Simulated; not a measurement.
The numbers below are computed, except where a source is named.
Ra LXXXV, configuration [He] 2s2. Code: a radial shooting solver on a logarithmic mesh with Libxc functionals. Model: scalar-relativistic Kohn-Sham, exchange-only LDA, spin-polarised, spherical densities, point nucleus.

Normalised radial functions P(r) = r R(r), r in bohr:

```
   r/bohr * 2s, o 2p (the largest magnitude, 4.25, reaches the edge; | marks zero, & curves that meet)
0.0009054                             o     *
 0.001097                             o      *
 0.001319                             o       *
 0.001585                             o        *
 0.001905                             |o        *
 0.002309                             |o         *
 0.002775                             |o          *
 0.003336                             | o          *
 0.004042                             | o           *
 0.004858                             |  o           *
 0.005839                             |   o          *
 0.007075                             |    o         *
 0.008505                             |     o       *
  0.01022                             |       o   *
  0.01229                             |        *o
  0.01489                             |    *       o
   0.0179                             *               o
  0.02151                       *     |                  o
  0.02607                *            |                     o
  0.03133          *                  |                        o
  0.03766     *                       |                         o
  0.04563  *                          |                          o
  0.05485  *                          |                        o
  0.06593     *                       |                     o
  0.07925          *                  |                o
  0.09603                *            |           o
   0.1154                     *       |      o
   0.1387                         *   |   o
   0.1681                            *|o
   0.2021                             &
```

2s: eigenvalue -28976 eV, 1 radial node at r = 0.0179 bohr, <r> = 0.0590 bohr, 90 % of the charge inside 0.0916 bohr. 2p (empty): eigenvalue -26129 eV, 0 radial nodes, <r> = 0.0537 bohr, 90 % of the charge inside 0.0872 bohr.

Run time: the calculation behind this needed 0.05 s of wall time on one thread (processor not recorded).
